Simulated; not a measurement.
`OBB[SiH3]` + `CN[SiH3]` → `CN([SiH3])B[SiH3]` + `BO`  (cleavage of the B–B bond)

Isolated molecules relaxed with PBE0-D4/def2-TZVP; ΔE leaves out vibrations. CCSD(T)/CBS adds triple-zeta CCSD(T) − MP2 to the extrapolated MP2 energy (def2 sets, frozen cores). This one scheme is used for every species. Functionals use def2-TZVPP. B3LYP here is the variant with VWN-RPA as its local correlation; programs differ in this. One conformer a species, not always the lowest.

| level | ΔE (kJ/mol) | difference from CCSD(T)/CBS |
| --- | --- | --- |
| PBE-D4 | -153.4 | 8.1 |
| r2SCAN-D4 | -153.5 | 8.0 |
| PBE0-D4 | -153.1 | 8.4 |
| B3LYP-D4 | -158.3 | 3.2 |
| ωB97X-V | -153.7 | 7.8 |
| ωB97M-V | -160.3 | 1.2 |
| B2PLYP | -157.2 | 4.3 |
| PBE | -146.3 | 15.2 |
| r2SCAN | -151.5 | 10.0 |
| PBE0 | -146.8 | 14.7 |
| B3LYP | -146.8 | 14.7 |
| HF/def2-TZVPP | -140.5 | 21.0 |
| MP2/def2-TZVPP | -171.8 | -10.3 |
| SCS-MP2/def2-TZVPP | -166.8 | -5.3 |
| CCSD/def2-TZVPP | -158.3 | 3.2 |
| CCSD(T)/def2-TZVPP | -164.0 | -2.5 |
| HF/def2-QZVPP | -140.4 | 21.1 |
| MP2/def2-QZVPP | -170.3 | -8.8 |
| SCS-MP2/def2-QZVPP | -165.1 | -3.6 |
| HF/CBS(def2) | -140.4 | 21.1 |
| MP2/CBS(def2) | -169.3 | -7.8 |
| CCSD/CBS(def2) | -155.7 | 5.8 |
| CCSD(T)/CBS | -161.5 | 0 |

Largest T1 diagnostic among the species: 0.014.

The D4 term adds −11.5 kJ/mol with B3LYP and −6.3 kJ/mol with PBE0; it sums over pairs of atoms, weighted by their polarisabilities, and B3LYP, whose exchange is more repulsive, gets the larger term. In def2-TZVPP, CCSD(T) changes the Hartree–Fock value by −23.6 kJ/mol (the triples alone add −5.8 kJ/mol) and MP2 changes it by −31.4 kJ/mol.

CCSD(T)/CBS has its own doubt, a few kJ/mol and more with outer-core shells, so smaller differences from it don't rank the levels.

Wall times of runs on species here (5 to 15 atoms): PBE-D4/def2-TZVPP single point (4 runs), 0.75 to 4.6 s each on 2 to 4 threads; wB97X-V/def2-TZVPP single point (4 runs), 2.3 to 12 s each on 2 to 4 threads; PBE0-D4/def2-TZVP relaxation (4 runs), 3.9 s to 1.9 min each on 2 to 4 threads; PBE0-D4/def2-TZVP vibrational analysis (3 runs), 13 s to 2.8 min each on 2 threads. They ran on AMD EPYC 9R45 or Arm Neoverse V1 (where recorded). Some hosts were shared with other jobs. The program was a development build.
